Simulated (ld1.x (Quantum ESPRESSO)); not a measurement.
# How hard is this S (Z = 16) ultrasoft potential?

```json
{"Element": "S (Z = 16)", "Generator": "ld1.x (Quantum ESPRESSO) 7.5", "Type": "ultrasoft", "Functional": "LDA (PZ)", "Relativity": "scalar-relativistic", "Frozen core": "[Ne]", "Valence charge": "6", "Reference configuration": "3s2 3p2 (charge +2)", "Partial waves": "3s (bound): rcut 1.25, rcutus 1.60 bohr; 3s channel at -2.15 Ry: rcut 1.25, rcutus 1.60 bohr; 3p (bound): rcut 1.20, rcutus 1.55 bohr; 3p channel at -1.65 Ry: rcut 1.20, rcutus 1.55 bohr", "Local potential": "all-electron potential smoothed inside 1.20 bohr (lloc = -2)", "Core correction": "a·sin(br)/r model core inside 1.50 bohr", "Augmentation charge": "PSQ, inside the norm-conserving radii"}
```

The pseudo-atom Hamiltonian at the reference potential is diagonalised in spherical Bessel functions j_l(qr) that vanish at 20 bohr, with q² up to the cutoff. All-electron valence levels (Ry): 3s -2.8958, 3p -2.0636.

Task: How do the lowest levels (Ry) of each channel move with the cutoff, and are there ghosts?

Result:

```csv
cutoff (Ry),s #1,s #2,p #1,p #2,d #1,f #1,Σ f·Δε (mRy)
8,-2.8954,-0.8532,-1.9961,-0.6268,-0.8030,-0.2816,136.6
10,-2.8954,-0.8533,-2.0297,-0.6368,-0.8231,-0.2818,69.3
15,-2.8956,-0.8540,-2.0578,-0.6451,-0.8477,-0.2820,12.6
18,-2.8956,-0.8542,-2.0606,-0.6458,-0.8568,-0.2821,6.9
21,-2.8957,-0.8543,-2.0621,-0.6462,-0.8602,-0.2821,4.0
25,-2.8958,-0.8543,-2.0631,-0.6463,-0.8621,-0.2821,1.9
35,-2.8959,-0.8543,-2.0637,-0.6464,-0.8640,-0.2821,0.3
40,-2.8959,-0.8543,-2.0637,-0.6464,-0.8642,-0.2821,0.2
400,-2.8960,-0.8543,-2.0638,-0.6464,-0.8642,-0.2821,0.0
```

Result: no extra level below or beside the all-electron valence levels (s, p, d, f tested); 10 mRy is reached at 18 Ry and 1 mRy at 30 Ry.

Run time: the calculation behind this needed 1.6 s of wall time on one thread (processor not recorded).
